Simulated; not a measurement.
Cost and result for the atomization energy of C2H9NOSn (`C[N](C)[SnH2][OH]`) (14 atoms, 13 bonds).

```xyz
14

C     1.472    0.806    0.386
N     0.165    0.213    0.254
C    -0.246   -0.517    1.428
Sn   -0.498   -0.400   -1.548
O    -2.449   -0.190   -1.435
H     2.270    0.071    0.579
H     1.484    1.519    1.222
H     1.741    1.361   -0.517
H     0.428   -1.352    1.681
H    -0.273    0.151    2.300
H    -1.253   -0.921    1.299
H     0.199    0.660   -2.692
H    -0.342   -2.067   -1.880
H    -2.696    0.666   -1.077
```

The species carries charge 0 and has multiplicity 1. Correlated methods include outer-core shells of Sn, which these sets cover unevenly. Sn takes the def2 core potential. Geometry: relaxed with PBE0-D4/def2-TZVP. It is one conformer, not always the lowest. Program: an electronic-structure code. All runs use 2 threads of an AMD EPYC 7R13 on a shared host and a share of an NVIDIA H100 80 GB. Times are those of one run each, without the atoms' runs, and a repeat can differ threefold. Electronic energies, without spin–orbit coupling; frozen cores. CCSD(T)/CBS adds CCSD(T) − MP2 in def2-TZVPP to the MP2 limit, and its time is that of the two runs behind it. T1 = 0.013. With those shells the extrapolation isn't a true limit. B3LYP takes the VWN-RPA correlation (the form of Gaussian; ORCA's B3LYP/G).

CCSD(T)/CBS is a level of theory with its own doubt, some kJ/mol a heavy atom from the limit and from the frozen cores, so smaller differences don't rank the functionals.

| level | functions | wall time | atomization (kJ/mol) | difference from CCSD(T)/CBS | per bond |
| --- | --- | --- | --- | --- | --- |
| PBE-D4/def2-TZVPP (with forces) | 300 | 1.8 s | 4836.8 | 47.8 | 3.7 |
| PBE0-D4/def2-TZVPP | 300 | 1.8 s | 4745.6 | -43.4 | -3.3 |
| B2PLYP/def2-TZVPP | 300 | 2.2 s | 4703.6 | -85.4 | -6.6 |
| ωB97X-V/def2-TZVPP | 300 | 2.2 s | 4786.3 | -2.7 | -0.2 |
| r2SCAN-D4/def2-TZVPP (with forces) | 300 | 2.4 s | 4749.1 | -39.9 | -3.1 |
| B3LYP-D4/def2-TZVPP (with forces) | 300 | 2.4 s | 4762.0 | -27.0 | -2.1 |
| MP2/def2-QZVPP | 580 | 3.3 s | 4762.7 | -26.3 | -2.0 |
| ωB97M-V/def2-TZVPP (with forces) | 300 | 3.3 s | 4770.0 | -19.0 | -1.5 |
| CCSD(T)/def2-TZVPP | 300 | 4.5 s | 4651.8 | -137.2 | -10.6 |
| CCSD(T)/CBS(def2) | – | 7.8 s | 4789.0 | 0.0 | 0.0 |

From PBE to PBE0 (25 % exact exchange), in def2-TZVPP and without D4, the atomization energy moves by −86.9 kJ/mol: exact exchange takes away binding that semilocal exchange gives to molecules. In def2-TZVPP, CCSD(T) changes the Hartree–Fock value by +1319.9 kJ/mol (the triples alone add +71.9 kJ/mol) and MP2 changes it by +1348.6 kJ/mol; breaking electron pairs costs correlation energy, which Hartree–Fock lacks. The D4 term adds +46.5 kJ/mol with B3LYP and +24.7 kJ/mol with PBE0; it sums over pairs of atoms, weighted by their polarisabilities, and B3LYP, whose exchange is more repulsive, gets the larger term.

Spin–orbit coupling would lower the free Sn atoms strongly, and the atomization energy with them, by more than many differences here. For some Ge, Se and Sn compounds the MP2-based and the directly extrapolated limit differ by 10 to 25 kJ/mol.
